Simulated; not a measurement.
Reactions of C₇H₁₆, SMILES `CCCCCCC`.

Program: an electronic-structure code. Geometries: PBE0-D4/def2-TZVP. ΔE: electronic, gas phase. CBS: MP2 limit from def2 TZ/QZ plus the TZ coupled-cluster correction, frozen cores. This one scheme is used for every species. DFT in def2-TZVPP. B3LYP here is the variant with VWN-RPA as its local correlation; programs differ in this. def2 core potentials past Kr. For Sb outer-core shells are correlated without core-valence functions, which leaves a few kJ/mol of doubt a bond. Each species was taken in one conformer, which may not be the lowest.

```
                                                          reaction  B2PLYP (kJ/mol)  PBE0-D4 (kJ/mol)  B3LYP-D4 (kJ/mol)  CCSD(T)/CBS(def2) (kJ/mol)
                         `CCCCCCC` + `C#CCC` → `CCC#CCCC` + `CCCC`              -27               -28                -27                         -20
           `CCCCCCC` + `C[Si](O)(F)F` → `CCO[Si](C)(F)F` + `CCCCC`               38                41                 32                          45
                     `CCCCCCC` + `CC(C)N` → `CCCCNC(C)C` + propane               30                27                 24                          32
                               `CCCCCCC` + H₂O → `CCCCCO` + ethane               38                42                 37                          50
                       `CCCCCCC` + `CCCCCC` → `CCCCCCCCCCCC` + CH₄                3                -5                 -5                          -6
`CCCCCCC` + `[OH][Al]([Cl])[Cl]` → `CC[O][Al]([Cl])[Cl]` + `CCCCC`               39                43                 35                          47
                             `CCCCCCC` + `C=O` → `CCCC=O` + `CCCC`              -43               -43                -43                         -37
        `CCCCCCC` + `[CH3][SbH][OH]` → `CC[O][SbH][CH3]` + `CCCCC`               38                40                 32                          42
                               `CCCCCCC` + H–F → `CCCCF` + propane               23                32                 23                          42
                           `CCCCCCC` + `CCCl` → `CCCCCCCCCl` + CH₄               -7                -8                 -8                         -10
```

Largest T1 diagnostic: 0.015, for `C=O`.

Wall-clock times of runs on species here (2 to 38 atoms): PBE0-D4/def2-TZVPP single point (26 runs), 0.15 to 5.5 s each on 2 to 11 threads, plus one NVIDIA H100 GPU for 10 of the runs; B3LYP-D4/def2-TZVPP single point (26 runs), 0.25 to 9.5 s each on 2 to 11 threads, plus one NVIDIA H100 GPU for 10 of the runs; CCSD(T)/def2-TZVPP single point (26 runs), 0.25 s to 6.1 min each on 2 to 11 threads, plus one NVIDIA H100 GPU for 11 of the runs; PBE0-D4/def2-TZVP vibrational analysis (15 runs), 0.8 s to 3.5 min each on 2 to 4 threads. They ran on various AMD EPYC, Arm Neoverse and Intel Xeon processors (where recorded). Some hosts and some GPUs were shared, so the times are rough. The program was a development build.
